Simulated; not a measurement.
## Which isomer of CH6AlClSi gives these data?

These gas-phase data were calculated for one isomer of CH6AlClSi at PBE-D3(BJ)/def2-SVP (harmonic, unscaled wavenumbers; equilibrium rotational constants with average atomic masses):

- rotational constants: 7.617, 1.278, 1.187 GHz
- all wavenumbers above 1500 cm⁻¹: 3055, 2980, 2162, 2157, 2152, 1910
- dipole moment: 1.87 D (PBE0/def2-TZVPD)

Candidates:

(1) `[CH3][Al]([SiH3])[Cl]`, a singlet
(2) `[SiH3][CH2][AlH][Cl]`, a singlet

Problem. Which structure fits?

Solution. Candidate (2). The band at 1910 cm⁻¹ lies where the Al–H stretch is expected; (1) has no mode between 1700 and 2050 cm⁻¹.

The same quantities for all candidates:

```
     rotational constants (GHz)         wavenumbers above 1500 cm⁻¹  dipole (D)  E above the lowest, PBE-D3(BJ)/def2-SVP (kcal/mol)
(1)         3.503, 1.903, 1.261  3082, 3051, 2963, 2149, 2147, 2134        1.92                                                 0.0
(2)         7.617, 1.278, 1.187  3055, 2980, 2162, 2157, 2152, 1910        1.87                                                 3.0
```

Harmonic stretches to hydrogen usually lie a few per cent above observed fundamentals. Each candidate is one conformer. Programs: an electronic-structure code.

Timing: 7 timed runs behind this (inputs of 10 atoms) took 22 s to 5 min of wall time each (median 1.7 min), on 2 threads of AMD EPYC (Zen 3). Launch command: `dft run input.yaml --threads 2 --pin off --max-ram 4350MiB --events-out events.jsonl --progress --plain --runs-dir runs`. The hosts were shared, so the times are rough. The program was a development build.
